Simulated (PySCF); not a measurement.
CH3BO, charge +1, doublet, at a GFN2-xTB geometry (a state made from the parent by changing its charge; the spin is typed, not shown lowest); PySCF with B3LYP/STO-3G.

PySCF was given this input:
```python
from pyscf import gto, scf, dft

mol = gto.M(
    atom='''
B    -1.219616   -0.116777   -0.411831
H    -1.804596   -0.746424    0.417949
H    -1.501985    0.912460   -0.948607
H    -1.633522   -0.783471   -1.312797
O     1.233239    0.143631    0.447445
C     0.195379    0.008712    0.053841
''',
    basis='sto-3g',
    charge=1,
    spin=1,
    verbose=4,
)

mf = dft.UKS(mol)
mf.xc = 'b3lyp'
mf.kernel()
```

What the program printed (banner, timings and long lists left out):

```
PySCF version 2.14.0

[INPUT] verbose = 4
[INPUT] num. atoms = 6
[INPUT] num. electrons = 21
[INPUT] charge = 1
[INPUT] spin (= nelec alpha-beta = 2S) = 1
[INPUT] symmetry False subgroup None
[INPUT] Mole.unit = angstrom
[INPUT] Symbol           X                Y                Z      unit          X                Y                Z       unit  Magmom
[INPUT]  1 B     -1.219616000000  -0.116777000000  -0.411831000000 AA   -2.304740217138  -0.220676547648  -0.778247799606 Bohr   0.0
[INPUT]  2 H     -1.804596000000  -0.746424000000   0.417949000000 AA   -3.410192205486  -1.410536932802   0.789809144036 Bohr   0.0
[INPUT]  3 H     -1.501985000000   0.912460000000  -0.948607000000 AA   -2.838340293205   1.724299499621  -1.792607429845 Bohr   0.0
[INPUT]  4 H     -1.633522000000  -0.783471000000  -1.312797000000 AA   -3.086909198452  -1.480545616539  -2.480826787151 Bohr   0.0
[INPUT]  5 O      1.233239000000   0.143631000000   0.447445000000 AA    2.330483956132   0.271423252997   0.845548505806 Bohr   0.0
[INPUT]  6 C      0.195379000000   0.008712000000   0.053841000000 AA    0.369212800491   0.016463293997   0.101744744273 Bohr   0.0

nuclear repulsion = 57.0656555723336
number of shells = 12
number of NR pGTOs = 54
number of NR cGTOs = 18
basis = sto-3g
ecp = {}

******** <class 'pyscf.dft.uks.UKS'> ********
method = UKS
initial guess = minao
damping factor = 0
level_shift factor = 0
DIIS = <class 'pyscf.scf.diis.CDIIS'>
diis_start_cycle = 1
diis_space = 8
diis_damp = 0
SCF conv_tol = 1e-09
SCF conv_tol_grad = None
SCF max_cycles = 50
direct_scf = True
direct_scf_tol = 1e-13
number electrons alpha = 11  beta = 10
XC library pyscf.dft.libxc version 7.1.2
    S. Lehtola, C. Steigemann, M. J. T. Oliveira, and M. A. L. Marques,  SoftwareX 7, 1–5 (2018)
XC functionals = b3lyp
    P. J. Stephens, F. J. Devlin, C. F. Chabalowski, and M. J. Frisch,  J. Phys. Chem. 98, 11623 (1994)
radial grids:
    Treutler-Ahlrichs [JCP 102, 346 (1995); DOI:10.1063/1.469408] (M4) radial grids

becke partition: Becke, JCP 88, 2547 (1988); DOI:10.1063/1.454033
pruning grids: <function nwchem_prune>
grids dens level: 3
symmetrized grids: False
atomic radii adjust function: <function treutler_atomic_radii_adjust>
small_rho_cutoff = 0
Set gradient conv threshold to 3.16228e-05
tot grids = 71672
init E= -138.485148800128

cycle= 1 E= -137.6508506085  delta_E= 0.834  |g|= 0.409  |ddm|= 2.17
cycle= 2 E= -137.169150416889  delta_E= 0.482  |g|= 1.09  |ddm|= 1.28
cycle= 3 E= -137.746147128629  delta_E= -0.577  |g|= 0.0356  |ddm|= 0.912
cycle= 4 E= -137.747556764294  delta_E= -0.00141  |g|= 0.015  |ddm|= 0.0917
cycle= 5 E= -137.747718418403  delta_E= -0.000162  |g|= 0.00197  |ddm|= 0.021
cycle= 6 E= -137.747724001031  delta_E= -5.58e-06  |g|= 0.000799  |ddm|= 0.00476
cycle= 7 E= -137.747725292067  delta_E= -1.29e-06  |g|= 0.000225  |ddm|= 0.00241
cycle= 8 E= -137.747725494898  delta_E= -2.03e-07  |g|= 8.48e-05  |ddm|= 0.00115
cycle= 9 E= -137.747725517554  delta_E= -2.27e-08  |g|= 2.22e-05  |ddm|= 0.000414
cycle= 10 E= -137.747725518982  delta_E= -1.43e-09  |g|= 6.42e-06  |ddm|= 0.000112
cycle= 11 E= -137.747725519044  delta_E= -6.17e-11  |g|= 9.5e-07  |ddm|= 1.8e-05
Extra cycle  E= -137.747725519045  delta_E= -7.39e-13  |g|= 1.35e-06  |ddm|= 2.82e-06
converged SCF energy = -137.747725519045  <S^2> = 0.75396154  2S+1 = 2.0039576
```
